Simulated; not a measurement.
A geometry optimisation was started from the structure below. Sb5, start arrangement: linear chain.

```xyz
5

Sb     0.0000     0.0000    -5.7805
Sb     0.0000     0.0000    -2.8903
Sb     0.0000     0.0000     0.0000
Sb     0.0000     0.0000     2.8903
Sb     0.0000     0.0000     5.7805
```
Charge 0, spin multiplicity 2.

Calculation: B3LYP (VWN5)-D3(BJ)/def2-TZVP with def2 ECPs, unrestricted.

After 15 energy evaluations the energy has fallen by 27.9 kcal/mol and it ends as a complex of Sb3 + Sb2 (closest contact Sb2···Sb3 3.7 Å). Against the start: No longer counted as bonds: Sb2–Sb3 (2.89 → 3.67 Å). The end point (C∞v): not proven a minimum (small imaginary modes left: 11i cm⁻¹).

Final geometry:
```xyz
5

Sb     0.0000     0.0001    -5.7420
Sb     0.0002    -0.0003    -3.2516
Sb    -0.0002     0.0002     0.4147
Sb    -0.0002     0.0002     3.0106
Sb     0.0002    -0.0002     5.5683
```

Another start of this set ends 79.6 kcal/mol lower at this level ([Sb]12[Sb]3[Sb]4[Sb]1[Sb]234; C4v). At the end point <S²> = 0.82. Spin–orbit coupling is left out, which matters for heavy atoms. The multiplicity was held at 2; other spin states were not compared, and one may lie lower. Which piece holds the spin is not read from the run. Bonds are judged by distance (1.2 times the sum of covalent radii, 1.32 for bridging hydrogen, 1.5 where pieces are held stiffly; atoms across a flat four-ring of two O, N, S or halogen bridges, and doubly bridged s-block atoms, are not joined).
